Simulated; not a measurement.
Saddle point of CH8AlNO, closed shell (CH₆AlNO ([CH3][Al]([NH2])[OH]) + H₂ → CH₅AlO ([CH3][AlH][OH]) + NH₃ (still joined by a long Al–N bond); bonds formed: Al1–H6, N2–H5; bonds broken: H5–H6; bonds weakened to dative contacts: Al1–N2), PBE0-D4/def2-TZVP structure:

```
atom    x (Å)    y (Å)    z (Å)
 Al1  -0.1677   0.1304  -0.3771
  N2   1.4611   0.6042   0.4841
  C3  -1.0604  -1.4448   0.3215
  O4  -0.2862   0.5270  -2.0283
  H5   0.3709   1.3976   0.7941
  H6  -0.6101   1.6002   0.6203
  H7   1.8614   0.0458   1.2258
  H8   2.1959   1.1059   0.0040
  H9  -1.0077  -1.4972   1.4130
 H10  -0.6057  -2.3595  -0.0728
 H11  -2.1173  -1.4651   0.0423
 H12  -0.0342   1.3556  -2.4271
```

Energies are electronic, without zero-point energy. Barriers and step energies count from the start structure reached by relaxing down the imaginary mode; all methods use the PBE0-D4 structures, on which another method's saddle can fall below an end. Basis: def2-TZVPP, with def2-QZVPP for the basis limit; cores frozen in the correlated methods. B3LYP uses VWN-RPA correlation. Extrapolation: Hartree–Fock as exp(−7.88 √X), correlation as X^−2.97.

```csv
method,barrier (eV),step energy (eV)
SPW92,0.445,-0.515
PBE-D4,0.728,-0.352
BLYP-D4,0.902,-0.247
r2SCAN-D4,0.792,-0.362
B97M-V,0.826,-0.502
PBE0-D4,?,-0.428
B3LYP-D4,?,-0.322
r2SCAN0-D4,0.859,-0.416
BHLYP-D4,1.045,-0.409
CAM-B3LYP-D4,0.951,-0.375
wB97X-V,0.966,-0.403
wB97M-V,0.984,-0.364
B2PLYP,0.991,-0.326
PBE-QIDH,0.911,-0.436
RPA on PBE,1.006,-0.380
HF,?,-0.437
MP2,1.012,-0.322
CCSD,1.064,-0.396
CCSD(T),1.012,-0.381
```

(1) Fill in the withheld barriers. (To be estimated.)

T1 diagnostic: at most 0.011.

Results:

(1) By the calculation: PBE0-D4 0.806; B3LYP-D4 0.944; HF 1.362 eV. Each is the energy of the saddle less that of the start structure, by the same method.

For comparison, the barrier by CCSD(T) at an estimated basis limit (MP2 extrapolated from triple and quadruple zeta, plus CCSD(T) − MP2 in triple zeta) is 1.023 eV.

Labels in which every atom is bracketed show which atoms are joined, not bond orders.

For scale, one of the runs: CCSD(T)/def2-TZVPP, 247 basis functions (an equivalent command: `dft run in.yaml --threads 4`). Time: 110 s of wall clock on 4 CPU threads; the host was shared. Peak host memory: 5.1 GiB.
